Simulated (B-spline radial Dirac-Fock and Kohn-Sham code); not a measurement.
**Bk⁶⁺: M4-N45N45 lines in intermediate coupling**

System: berkelium as Bk⁶⁺ in the configuration 1s2 2s2 2p6 3s2 3p6 3d10 4s2 4p6 4d10 4f14 5s2 5p6 5d10 5f5 6s2 6p6.

The run's input, task.json:

```json
{"items": [{
  "Z": 97,
  "q": 6,
  "cfg": [[1, 0, 2], [2, 0, 2], [2, 1, 6], [3, 0, 2], [3, 1, 6], [3, 2, 10], [4, 0, 2], [4, 1, 6], [4, 2, 10], [4, 3, 14], [5, 0, 2], [5, 1, 6], [5, 2, 10], [5, 3, 5], [6, 0, 2], [6, 1, 6]],
  "A": 247,
  "rrms": 5.8153,
  "do": ["binding", "quiet", "double"]
}]}
```

Launch: `python xray_run.py task.json out`

Method: Dirac-Fock (average of configuration) total-energy differences with a finite nucleus, the Breit interaction including its frequency dependence, and self-energy and vacuum-polarisation corrections. Computed with a radial B-spline solver. The two-hole levels come from diagonalising the Coulomb interaction among the jj configurations; intensities are independent-particle Coulomb rates. Kinetic energies are from the vacuum level. No correlation. Open outer shells are spectators and are not coupled to the holes.

```
kinetic energy (eV)  J  leading jj holes (weight)  leading LS term (weight)  intensity (%)
             2283.7  0                N4N4 (0.99)                ³P0 (0.52)            8.4
             2296.5  2                N4N4 (1.00)                ³F2 (0.62)           25.7
             2348.0  4                N4N5 (1.00)                ¹G4 (0.85)           28.8
             2348.8  1                N4N5 (1.00)                ³P1 (1.00)            8.9
             2351.0  2                N4N5 (1.00)                ³P2 (0.51)           13.2
             2356.1  3                N4N5 (1.00)                ³F3 (1.00)           14.3
             2396.3  0                N5N5 (0.99)                ¹S0 (0.52)            0.1
             2407.0  2                N5N5 (1.00)                ¹D2 (0.49)            0.4
             2411.5  4                N5N5 (1.00)                ³F4 (0.85)            0.1
```

The strongest line, by its leading LS label ¹G4, lies at 2348.0 eV. The mean weight of the leading component is 1.00 in jj and 0.71 in LS coupling, so jj labels describe these levels better.

Run: 55 s of CPU time on 1 thread of Neoverse-V2 (shared host), peak memory 0.62 GiB.
